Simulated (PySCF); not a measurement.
# TDDFT excited states: C5H7ClO

Species: C5H7ClO.
Z-matrix (Å and degrees, GFN2-xTB geometry), rows numbered from 1:
```
Cl
C   1  1.7248
C   2  1.3265  1  122.47
C   3  1.5023  2  121.01  1  -177.07
C   4  1.5270  3  109.50  2    14.57
C   5  1.5253  4  108.84  3   -44.38
O   2  1.3520  1  110.91  3   179.78
H   3  1.0755  2  120.28  1     1.38
H   4  1.0917  3  109.42  2   135.70
H   4  1.0947  3  109.78  2  -106.79
H   5  1.0913  4  109.69  3    74.44
H   5  1.0894  4  111.21  3  -165.32
H   6  1.0979  5  109.84  4   -58.82
H   6  1.0916  5  111.87  4   179.72
```

The calculation used TDDFT PBE0/def2-SVPD, vertical, gas phase, core orbitals frozen in the response in PySCF.

| state | E (eV) | ν̃ (cm⁻¹) | f | main configurations (H = HOMO, L = LUMO) |
| --- | --- | --- | --- | --- |
| S1 | 5.85 | 47180 | 0.011 | H→L (57%), H→L+1 (33%) |
| S2 | 6.25 | 50380 | 0.040 | H→L+2 (61%), H→L (26%), H→L+1 (8%) |
| S3 | 6.50 | 52430 | 0.119 | H→L+1 (43%), H→L+2 (27%), H→L (14%) |
| S4 | 6.96 | 56110 | 0.045 | H→L+3 (86%) |
| S5 | 7.03 | 56680 | 0.0089 | H→L+4 (94%) |
| S6 | 7.15 | 57650 | 0.013 | H→L+5 (92%) |

Triplets (Tamm–Dancoff): T1 4.19 eV, H→L (58%), H→L+1 (33%); T2 5.63 eV, H→L+1 (45%), H→L+2 (27%), H→L (19%).

The lowest singlet comes at 212 nm (564 kJ/mol) in the ultraviolet; it is weak; its leading configuration is HOMO→LUMO (57%). The strongest level in the table is S3 at 6.50 eV (191 nm, f = 0.119). Löwdin shares by element: HOMO carbon 54% or more, oxygen 17%, chlorine 12% (atoms not listed hold the other 16%); LUMO carbon 42% or more, chlorine 10% (atoms not listed hold the other 48%). The oscillator strengths of these states sum to 0.236; summed over the whole spectrum of an exact calculation they would give the number of electrons, 62 (Thomas–Reiche–Kuhn). Weighted by f, the mean energy of these states is 6.57 eV. Orbital energies (eV): HOMO-3 -9.42, HOMO-2 -9.03, HOMO-1 -8.83, HOMO -6.59, LUMO 0.34, LUMO+1 0.70, LUMO+2 1.04. No computed singlet lies in the visible range (380 to 750 nm); the lowest, at 212 nm, stands 2.59 eV above its violet end (3.26 eV). The window holds the lowest 6 singlets.

On Intel Xeon Platinum 8488C, one thread (shared host), this took 29 s wall and 0.84 GiB of memory at its peak.

One conformer stands for the species.
